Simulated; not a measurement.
The gradient vanishes at this geometry of [HfCl2(OH)]+.

```xyz
5

Hf     0.4421     0.2003     0.0000
Cl     2.2857    -1.1503     0.0000
Cl     0.6422     2.4770     0.0000
O     -1.2469    -0.5651     0.0000
H     -2.1230    -0.9620     0.0000
```
Charge +1, spin multiplicity 1.

Is this stationary point a minimum or a saddle point for PBE0/def2-TZVP with def2 ECPs, restricted? Give the evidence from the Hessian.

First-order saddle, 76i cm⁻¹. Harmonic wavenumbers (cm⁻¹): 76i, 94, 138, 347, 420, 440 (the lowest ones). The lowest imaginary mode moves mainly H5, O4. Stepping along it and relaxing lowers the energy by 13.12 kJ/mol: the bonds are kept (that point against this one: sorted bond angles differing by up to 13°), and the point group is then Cs (minimum). Spin–orbit coupling is left out, which matters for heavy atoms.
